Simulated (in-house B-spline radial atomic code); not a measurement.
Orbital energies and mean radii along the 45-electron series, configuration 1s2 2s2 2p6 3s2 3p6 3d10 4s2 4p6 4d3/2(4) 4d5/2(5). The effective charge is n√(-2ε), a non-relativistic measure. Computed with a radial B-spline atomic code at the basis-set limit: Dirac-Hartree-Fock, jj configuration that fills j = l - 1/2 first, finite nuclei.

```csv
ion,Z,energy of 4d3/2 (Eh),mean radius of 4d3/2 (bohr),energy of 4d5/2 (Eh),mean radius of 4d5/2 (bohr),energy of 4p3/2 (Eh),mean radius of 4p3/2 (bohr),energy of 4p1/2 (Eh),mean radius of 4p1/2 (bohr),effective charge of 4d3/2
U47+,92,-99.552,0.31259,-97.465,0.32011,-109.04,0.32362,-119.58,0.29668,56.442
Np48+,93,-103.29,0.30753,-101.08,0.3151,-112.95,0.3187,-124.14,0.29149,57.49
Pu49+,94,-107.09,0.30262,-104.75,0.31024,-116.92,0.31392,-128.81,0.28643,58.539
Am50+,95,-110.96,0.29785,-108.49,0.30552,-120.97,0.30927,-133.58,0.28149,59.588
Cm51+,96,-114.9,0.29323,-112.29,0.30095,-125.08,0.30475,-138.46,0.27668,60.636
Bk52+,97,-118.91,0.28874,-116.16,0.2965,-129.27,0.30035,-143.45,0.27197,61.686
Cf53+,98,-122.99,0.28437,-120.09,0.29219,-133.53,0.29607,-148.56,0.26738,62.735
Es54+,99,-127.14,0.28013,-124.09,0.288,-137.86,0.2919,-153.78,0.26289,63.785
Fm55+,100,-131.36,0.276,-128.15,0.28392,-142.26,0.28783,-159.12,0.2585,64.835
Md56+,101,-135.65,0.27198,-132.27,0.27996,-146.73,0.28387,-164.58,0.2542,65.886
No57+,102,-140.02,0.26807,-136.46,0.27611,-151.27,0.28001,-170.16,0.25,66.937
Lr58+,103,-144.45,0.26427,-140.71,0.27236,-155.88,0.27624,-175.87,0.24588,67.988
Rf59+,104,-148.95,0.26056,-145.03,0.2687,-160.57,0.27257,-181.71,0.24184,69.04
Db60+,105,-153.53,0.25694,-149.41,0.26514,-165.33,0.26898,-187.69,0.23789,70.093
Sg61+,106,-158.18,0.25342,-153.85,0.26168,-170.16,0.26548,-193.8,0.234,71.145
Bh62+,107,-162.9,0.24998,-158.36,0.2583,-175.06,0.26206,-200.05,0.23019,72.199
```

Question: How does the screening of 4d3/2 change?

Answer: Z less the effective charge goes from 35.56 at Z = 92 to 34.80 at Z = 107; as the effective charge is taken from the energy by the non-relativistic formula, relativistic binding enters this too.

Timing: 16 timed runs behind this took 0.35 to 0.81 s of wall time each (median 0.55 s), on one thread (processor not recorded).
